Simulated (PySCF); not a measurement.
## TDDFT excited states: CH3Cl3STi

Compound: Ti(SMe)Cl3, CH3Cl3STi (singlet state).
SMILES: `C[S][Ti]([Cl])([Cl])[Cl]`

Method: TDDFT CAM-B3LYP/def2-SVPD, vertical, gas phase, core orbitals frozen in the response in PySCF 2.14.0, density-fitted response routines. Geometry: PBE0-D3(BJ)/def2-SVP; no solvent, vibrations or thermal averaging. Note that the optimisation stopped short of convergence; the values belong to its last geometry.

| state | E (eV) | λ (nm) | f | \|μ\| (D) | main configurations (H = HOMO, L = LUMO) |
| --- | --- | --- | --- | --- | --- |
| S1 | 2.82 | 439.6 | 0.0018 | 0.41 | H→L (97%) |
| S2 | 3.35 | 370.6 | 0.015 | 1.10 | H→L+1 (86%) |
| S3 | 3.67 | 338.0 | 0.0007 | 0.22 | H→L+2 (94%) |
| S4 | 3.75 | 330.8 | 0.0028 | 0.44 | H-1→L (85%) |
| S5 | 3.79 | 327.0 | 0.0031 | 0.46 | H→L+4 (76%), H-1→L+1 (18%) |
| S6 | 3.87 | 320.5 | 0.0000 | 0.03 | H-1→L+1 (70%), H→L+4 (18%) |
| S7 | 3.96 | 312.8 | 0.014 | 0.96 | H→L+3 (83%), H-1→L+4 (11%) |
| S8 | 4.49 | 275.9 | 0.0045 | 0.52 | H-2→L (93%) |
| S9 | 4.64 | 267.2 | 0.0009 | 0.22 | H-1→L+2 (87%) |
| S10 | 4.74 | 261.8 | 0.0036 | 0.45 | H-2→L+1 (80%), H-3→L (11%) |
| S11 | 4.75 | 260.8 | 0.0015 | 0.29 | H-1→L+3 (87%) |
| S12 | 4.96 | 250.0 | 0.0019 | 0.32 | H-4→L (78%), H-3→L+1 (9%) |
| S13 | 4.98 | 249.0 | 0.019 | 1.00 | H-3→L (76%), H-2→L+1 (8%) |
| S14 | 5.13 | 241.7 | 0.0014 | 0.27 | H-3→L+1 (60%), H-2→L+2 (28%) |
| S15 | 5.17 | 239.8 | 0.0093 | 0.69 | H-4→L+1 (56%), H-5→L (30%) |

Triplets, Tamm–Dancoff:

| state | E (eV) | λ (nm) | main configurations (H = HOMO, L = LUMO) |
| --- | --- | --- | --- |
| T1 | 2.61 | 475.4 | H→L+1 (86%), H→L+3 (10%) |
| T2 | 2.68 | 462.5 | H→L (96%) |
| T3 | 3.38 | 366.9 | H-1→L (90%) |
| T4 | 3.42 | 363.0 | H→L+4 (52%), H-1→L+1 (30%), H→L+2 (10%) |

The lowest singlet lies at 2.82 eV (440 nm, visible) and is very weak; its leading configuration is HOMO→LUMO (97%). The strongest level in the table is S13 at 4.98 eV (249 nm, f = 0.019). For S1 the Löwdin share of titanium is 9% in HOMO and 77% in LUMO (ligand-to-metal charge transfer by this measure); for S13 the Löwdin share of titanium is 4% in HOMO-3 and 77% in LUMO (ligand-to-metal charge transfer by this measure). The oscillator strengths of these states sum to 0.080; summed over the whole spectrum of an exact calculation they would give the number of electrons, 98 (Thomas–Reiche–Kuhn). Weighted by f, the mean energy of these states is 4.32 eV. The listed states span 2.35 eV. S1 lies in the visible range (380 to 750 nm), at 440 nm, f = 0.0018; light of that wavelength is blue, and its complementary colour is yellow; a Tamm–Dancoff triplet lies at 475 nm, without intensity as long as spin–orbit coupling is left out. The window holds the lowest 15 singlets.

Hardware: an AMD EPYC with one thread, on a shared host. Cost: 92 s of wall time (with the writing of density and orbital grids), 0.90 GiB resident at most.
